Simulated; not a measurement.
Reaction (formal loss of a carbene): `NC(F)[SiH3]` → `[CH]F` + `N[SiH3]`

Computed with an electronic-structure code on PBE0-D4/def2-TZVP structures; ΔE is electronic, products minus reactants. CCSD(T)/CBS is the MP2 limit (def2-TZVPP, def2-QZVPP) plus CCSD(T) − MP2 in def2-TZVPP, frozen cores. This one scheme is used for every species. DFT in def2-TZVPP. B3LYP here is the variant with VWN-RPA as its local correlation; programs differ in this. HSE06 is defined as in plane-wave codes. Each species was taken in one conformer, which may not be the lowest.

```
             level  ΔE (eV)  difference from CCSD(T)/CBS
       LDA (SPW92)     3.99                         0.88
            PBE-D4     3.44                         0.33
         revPBE-D4     3.32                         0.21
           BLYP-D4     3.11                         0.00
         r2SCAN-D4     3.40                         0.29
            B97M-V     3.14                         0.03
          B3LYP-D4     3.17                         0.06
        r2SCANh-D4     3.40                         0.29
        r2SCAN0-D4     3.40                         0.29
          HSE06-D4     3.44                         0.33
          BHLYP-D4     3.15                         0.04
      CAM-B3LYP-D4     3.24                         0.13
           ωB97M-V     3.14                         0.03
            B2PLYP     3.12                         0.01
          PBE-QIDH     3.38                         0.27
               PBE     3.37                         0.26
            revPBE     3.12                         0.01
              BLYP     2.96                        -0.15
            r2SCAN     3.38                         0.27
              PBE0     3.39                         0.28
             B3LYP     3.06                        -0.05
           r2SCANh     3.38                         0.27
           r2SCAN0     3.38                         0.27
             HSE06     3.39                         0.28
             BHLYP     3.06                        -0.05
         CAM-B3LYP     3.18                         0.07
RPA@PBE/def2-TZVPP     2.80                        -0.31
       HF/def2-SVP     2.84                        -0.27
      MP2/def2-SVP     3.45                         0.34
  CCSD(T)/def2-SVP     3.22                         0.11
     HF/def2-TZVPP     2.55                        -0.56
    MP2/def2-TZVPP     3.29                         0.18
   CCSD/def2-TZVPP     3.00                        -0.11
CCSD(T)/def2-TZVPP     3.06                        -0.05
     HF/def2-QZVPP     2.53                        -0.58
    MP2/def2-QZVPP     3.32                         0.21
SCS-MP2/def2-QZVPP     3.12                         0.01
      HF/CBS(def2)     2.53                        -0.58
     MP2/CBS(def2)     3.35                         0.24
    CCSD/CBS(def2)     3.06                        -0.05
       CCSD(T)/CBS     3.11                            0
```

Task: What do rigid-rotor, harmonic-oscillator terms from PBE0-D4/def2-TZVP frequencies (298.15 K, 1 bar) make of the CCSD(T)/CBS value? (An estimate is asked.)

Result: Computed: ΔZPE = -0.25 eV, ΔH = +2.92 eV, ΔS = 175 J/(mol·K), ΔG = +2.38 eV.

Largest T1 diagnostic among the species: 0.018.

From BLYP to BHLYP (50 % exact exchange), in def2-TZVPP and without D4, ΔE moves by +0.10 eV. In def2-TZVPP, CCSD(T) changes the Hartree–Fock value by +0.51 eV (the triples alone add +0.05 eV) and MP2 changes it by +0.75 eV.

CCSD(T)/CBS has its own doubt, a few kJ/mol and more with outer-core shells, so smaller differences from it don't rank the levels.

Wall times of runs on species here (3 to 10 atoms): CCSD(T)/def2-SVP single point (3 runs), 0.3 to 4.2 s each; BHLYP-D4/def2-TZVPP single point (3 runs), 0.61 to 3.7 s each; B3LYP-D4/def2-TZVPP single point (3 runs), 0.76 to 6 s each; r2SCAN0-D4/def2-TZVPP single point (3 runs), 1.2 to 6.5 s each; PBE0-D4/def2-TZVP relaxation (3 runs), 4 to 31 s each; CCSD(T)/def2-QZVPP single point (2 runs), 8.5 to 49 s each. They ran on 2 to 4 threads of Arm Neoverse V1 or Arm Neoverse V2 (where recorded). Some hosts were shared, and the program was a development build.
